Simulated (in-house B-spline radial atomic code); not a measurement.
**Binding energies in Bh**

NIST's tabulated ground configuration is [Rn] 5f14 6d5 7s2; each binding energy is the energy of the ion with one electron taken from that subshell, relaxed, less that of the parent. All numbers are computed (Dirac-Kohn-Sham LDA VWN5, spherical fractional occupations; Fermi nucleus of rms radius 5.97332 fm) with an all-electron radial atomic-structure program (B-spline basis), not measured. Energies include first-order Breit, QED and recoil terms.

```tsv
subshell	X-ray name	binding energy (eV)	-ε (eV)	relaxation (eV)
1s	K	169004	169127.3	-1011.2
2s	L1	33618	33610.9	-197.6
2p1/2	L2	32755.7	32680.5	-268.6
2p3/2	L3	24387.1	24299.0	-181.3
3s	M1	8895.8	8880.5	-57.5
3p1/2	M2	8452.3	8431.4	-63.9
3p3/2	M3	6456.3	6426.6	-49.8
3d3/2	M4	5765.1	5718.4	-61.5
3d5/2	M5	5403.4	5356.2	-57.4
4s	N1	2474.3	2462.1	-23.4
4p1/2	N2	2259	2246.1	-23.9
4p3/2	N3	1701.1	1685.5	-20.1
4d3/2	N4	1364.3	1346.3	-20.7
4d5/2	N5	1269.7	1251.5	-19.8
4f5/2	N6	826.3	804.7	-21.7
4f7/2	N7	799	777.3	-21.2
5s	O1	611.8	603.7	-11.1
5p1/2	O2	517.9	509.8	-10.9
5p3/2	O3	363.5	354.8	-9.6
5d3/2	O4	226.4	217.6	-9.1
5d5/2	O5	203.9	195.2	-8.8
6s	P1	102.8	97.0	-6.4
6p1/2	P2	71.6	65.97	-6.08
5f5/2	-	45.85	38.02	-7.62
6p3/2	P3	43.46	38.19	-5.35
5f7/2	-	41.7	33.92	-7.49
7s	-	10.93	7.51	-3.48
6d	-	8.92	4.73	-4.17
```

Relaxation = -ε minus the binding energy without Breit, QED and recoil terms. With a density functional, K lines can miss by some tenths of a per cent, more in light atoms.

Emission lines follow as differences of binding energies, with λ = 12398.42 eV·Å / E:

```json
{"line": "K-L3", "holes": "1s → 2p3/2", "energy (eV)": "144617.1", "wavelength (Å)": "0.085733"}
{"line": "K-L2", "holes": "1s → 2p1/2", "energy (eV)": "136248.5", "wavelength (Å)": "0.090999"}
{"line": "K-M3", "holes": "1s → 3p3/2", "energy (eV)": "162547.9", "wavelength (Å)": "0.076275"}
{"line": "L3-M5", "holes": "2p3/2 → 3d5/2", "energy (eV)": "18983.7", "wavelength (Å)": "0.65311"}
{"line": "L2-M4", "holes": "2p1/2 → 3d3/2", "energy (eV)": "26990.6", "wavelength (Å)": "0.45936"}
{"line": "L1-M3", "holes": "2s → 3p3/2", "energy (eV)": "27161.7", "wavelength (Å)": "0.45647"}
{"line": "L3-M1", "holes": "2p3/2 → 3s", "energy (eV)": "15491.3", "wavelength (Å)": "0.80035"}
{"line": "L2-N4", "holes": "2p1/2 → 4d3/2", "energy (eV)": "31391.4", "wavelength (Å)": "0.39496"}
{"line": "M5-N7", "holes": "3d5/2 → 4f7/2", "energy (eV)": "4604.4", "wavelength (Å)": "2.6927"}
{"line": "M4-N6", "holes": "3d3/2 → 4f5/2", "energy (eV)": "4938.8", "wavelength (Å)": "2.5104"}
```

What screening constant σ does Moseley's law, E = (3/4)·13.6057 eV·(Z - σ)², need for K-L3?

σ = -12.05.

Moseley's non-relativistic formula needs a falling, then negative, screening constant for heavy elements, because relativity binds the 1s electron more strongly than the formula allows.

What does it cost to remove both a 3p3/2 and a 5p3/2 electron?

6844.1 eV, which is 24.4 eV more than the two single binding energies together.

What does it cost to remove both a 5p3/2 and a 5d5/2 electron?

587.3 eV, which is 19.91 eV more than the two single binding energies together.

What does it cost to remove both a 5f7/2 and a 6s electron?

159.38 eV, which is 14.85 eV more than the two single binding energies together.

Cost: 42 timed runs behind this took 1.5 to 2.3 s of wall time each (median 1.8 s), on one thread (processor not recorded).
